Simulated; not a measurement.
The same path of Cl2H2Sn (5 atoms, charge 0, multiplicity 1) was run twice with different band settings. Lost on the way: Sn1–H3. Made: Cl2–H3.

Computed with RKS PBE-D4/def2-SVP.

Relaxed end points:

```xyz
5
Properties=species:S:1:pos:R:3
Sn 0.359 0.038 0.083
Cl 0.718 -0.016 2.420
H 1.904 -0.078 -0.668
H -0.632 1.398 -0.273
Cl -0.872 -1.890 -0.517
```

```xyz
5
Properties=species:S:1:pos:R:3
Sn 0.504 0.841 -0.854
Cl 1.399 -0.081 1.671
H 0.738 -1.060 0.938
H -1.025 1.371 -0.050
Cl -0.139 -1.618 -0.660
```

Common settings: spring 5.0 eV/Å²; optimiser quadratic models (default); start path through a guess of the saddle point; force threshold 0.05 eV/Å; iteration limit 60; end points relaxed.

| run | movable images | climbing image |
| --- | --- | --- |
| 1 | 7 | yes |
| 2 | 4 | no |

Problem. What does each run give, and how far can it be trusted?

Solution. Run 1: converged after 15 iterations, highest image 1.513 eV above the first end. A vibrational analysis at the climbing image gives one clearly imaginary mode, 843i cm⁻¹: a first-order saddle point.
Run 2: converged after 18 iterations, highest image 1.039 eV above the first end. No image climbed, so the highest image needn't sit at the top of the path.
The orbitals stay closed-shell, which can raise the energy where a bond breaks towards radicals; this wasn't checked here.

Wall time of the runs: PBE-D4/def2-SVP relaxation (2 runs, 5 atoms), 4.5 to 27 s each; PBE-D4/def2-SVP vibrational analysis, 17 s; PBE-D4/def2-SVP path search (2 runs, 5 atoms), 62 to 91 s each. They ran on 2 threads of Arm Neoverse V2. This isn't a like-for-like benchmark. The hosts were shared with other jobs. The program was a development build.
